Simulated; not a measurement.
Reactions of `[NH2][Al]1[CH2]C[O]1`.

Program: an electronic-structure code. Geometries: PBE0-D4/def2-TZVP. ΔE: electronic, gas phase. CBS: MP2 limit from def2 TZ/QZ plus the TZ coupled-cluster correction, frozen cores. This one scheme is used for every species, atoms too. DFT in def2-TZVPP. No spin–orbit coupling; open shells (•) take unrestricted orbitals. Spin–orbit coupling would lower the free atoms: a little for Al, C, O. def2 core potentials past Kr. For In outer-core shells are correlated without core-valence functions, so the limit isn't a true one: a few kJ/mol of doubt a bond, and 10 to 20 or more in all where bonds break to atoms. One conformer a species, not always the lowest.

```json
{"reaction": "`[NH2][Al]1[CH2]C[O]1` → Al• + 2 C• + 6 H• + N• + O•", "CCSD(T)/CBS(def2) (kJ/mol)": "?"}
{"reaction": "`[NH2][Al]1[CH2]C[O]1` + `NC[SiH3]` → `[SiH3][Al]1[CH2]C[O]1` + `NCN`", "CCSD(T)/CBS(def2) (kJ/mol)": "123"}
{"reaction": "`[NH2][Al]1[CH2]C[O]1` + SiH₄ → `[SiH3][Al]1[CH2]C[O]1` + NH₃", "CCSD(T)/CBS(def2) (kJ/mol)": "81"}
{"reaction": "`[NH2][Al]1[CH2]C[O]1` + `ClBCCl` → `[Cl][Al]1[CH2]C[O]1` + `NCBCl`", "CCSD(T)/CBS(def2) (kJ/mol)": "?"}
{"reaction": "`[NH2][Al]1[CH2]C[O]1` → `C[O][Al]1[CH2][NH]1`", "CCSD(T)/CBS(def2) (kJ/mol)": "?"}
{"reaction": "`[NH2][Al]1[CH2]C[O]1` + CH₃OH → `C[O][Al]1[CH2]C[O]1` + NH₃", "CCSD(T)/CBS(def2) (kJ/mol)": "-47"}
{"reaction": "`[NH2][Al]1[CH2]C[O]1` → `C/C(O)=[N]\\[AlH2]`", "CCSD(T)/CBS(def2) (kJ/mol)": "130"}
{"reaction": "`[NH2][Al]1[CH2]C[O]1` → `[CH3][AlH][C](=N)O`", "CCSD(T)/CBS(def2) (kJ/mol)": "203"}
{"reaction": "`[NH2][Al]1[CH2]C[O]1` + `C[O][In]([CH3])[NH2]` → `C[O][Al]1[CH2]C[O]1` + `[CH3][In]([NH2])[NH2]`", "CCSD(T)/CBS(def2) (kJ/mol)": "-23"}
{"reaction": "`[NH2][Al]1[CH2]C[O]1` → `[CH3][Al]([NH2])[CH]=O`", "CCSD(T)/CBS(def2) (kJ/mol)": "111"}
```

Task: Fill in the missing values. (An estimate is asked.)

Result: the program gave: `[NH2][Al]1[CH2]C[O]1` → Al• + 2 C• + 6 H• + N• + O•: +4228.7 kJ/mol; `[NH2][Al]1[CH2]C[O]1` + `ClBCCl` → `[Cl][Al]1[CH2]C[O]1` + `NCBCl`: -64.4 kJ/mol; `[NH2][Al]1[CH2]C[O]1` → `C[O][Al]1[CH2][NH]1`: +184.5 kJ/mol.

Largest T1 diagnostic: 0.018, for Al•.

Wall times of runs on species here (4 to 13 atoms): PBE0-D4/def2-TZVPP single point (17 runs), 0.45 to 7 s each on 2 to 4 threads, plus one NVIDIA H100 GPU for one of the runs; CCSD(T)/def2-TZVPP single point (17 runs), 1 s to 11 min each on 2 to 4 threads, plus one NVIDIA H100 GPU for one of the runs. They ran on various AMD EPYC, Arm Neoverse and Intel Xeon processors (where recorded). Some hosts and some GPUs were shared with other jobs. The program was a development build.
